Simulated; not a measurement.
The numbers below are computed, except where a source is named.
Coherent X-ray form factor from a spherical all-electron density. Code: a radial shooting solver on a logarithmic mesh with Libxc functionals. Model: Dirac Kohn-Sham, BLYP, spin-unpolarised, spherical densities, finite nucleus; Fermi nuclear charge, rms radius of each element as measured or else 0.836 A^(1/3) + 0.57 fm.

| sin(theta)/lambda (1/angstrom) | f0 (electrons) |
|---|---|
| 0.05 | 99.973 |
| 0.1 | 97.159 |
| 0.15 | 93.157 |
| 0.2 | 88.537 |
| 0.25 | 83.700 |
| 0.3 | 78.907 |
| 0.4 | 70.059 |
| 0.5 | 62.598 |
| 0.6 | 56.482 |
| 0.8 | 47.238 |
| 1 | 40.573 |
| 1.25 | 34.309 |
| 1.5 | 29.298 |
| 2 | 21.530 |

The species is in the configuration that NIST lists as its ground one. Which atom or ion scatters so?

Answer. The lawrencium ion Lr2+, [Rn] 5f14 7s1. Extrapolating in s^2 from the first two rows gives f0(0) = 100.9, near the electron count 101; among species with that count, the fall with angle is slower the higher Z, and the table is that of Z = 103; from so few rows the species is fixed only to a neighbour or two.

Time and hardware: the run behind this took 0.21 s (wall time) on one thread (processor not recorded).
